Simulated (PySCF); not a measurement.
An unknown gives this computed stick spectrum. Method: TDDFT PBE0/def2-SVPD, vertical, gas phase, core orbitals frozen in the response in PySCF. Geometries: GFN2-xTB, one conformer each.

```
state  E (eV)  λ (nm)       f
   S1    5.01   247.4  0.0016
   S2    6.14   202.0   0.307
   S3    6.43   193.0   0.020
   S4    6.66   186.1   0.034
   S5    6.99   177.3  0.0090
   S6    7.32   169.4  0.0053
```

Triplets computed (Tamm–Dancoff): 3.67, 4.84 eV.

Orbital energies (eV): HOMO-3 -9.84, HOMO-2 -9.47, HOMO-1 -8.26, HOMO -7.93, LUMO -1.67, LUMO+1 0.38, LUMO+2 0.83.

Question: Which structure fits? All have the formula C6H9NO.
A. `CCOC/C=C\C#N`
B. `C[C@]1(NC=O)[C@@H]2C[C@@H]21`
C. `C=C/N=C\CC(C)=O`

Answer: A. Its S1 lies at 5.01 eV; the nearest of the others has S1 at 5.44 eV. S1 is HOMO→LUMO (98%). Löwdin shares by element: HOMO oxygen 57%, carbon 18% or more, hydrogen 5% or more (atoms not listed hold the other 20%); LUMO carbon 67% or more, nitrogen 15% (atoms not listed hold the other 18%). At the same level the other candidates give, for their lowest levels:
- `C[C@]1(NC=O)[C@@H]2C[C@@H]21`: 5.44 eV (f 0.004); 6.38 eV (f 0.039); 6.57 eV (f 0.016); 6.67 eV (f 0.020); 6.77 eV (f 0.104); T1 4.95 eV; HOMO -6.88, LUMO 0.38 eV
- `C=C/N=C\CC(C)=O`: 4.10 eV (f 0.042); 4.41 eV (f 0.005); 5.32 eV (f 0.018); 5.96 eV (f 0.067); 6.14 eV (f 0.048); T1 3.34 eV; HOMO -6.74, LUMO -1.29 eV

Shape of the structure used: `[CH3:1][CH2:2][O:3][CH2:4]/[CH:5]=[CH:6]\[C:7]#[N:8]`: C1–C2–O3–C4 -177°, C2–O3–C4–C5 -71°, O3–C4–C5–C6 139°.

Cost: 3 timed runs behind this (TDDFT PBE0/def2-SVPD; inputs of 17 atoms) took 34 to 76 s of wall time each, on one thread of Arm Neoverse N1 or Arm Neoverse V2 (where recorded). Some hosts were shared with other jobs.
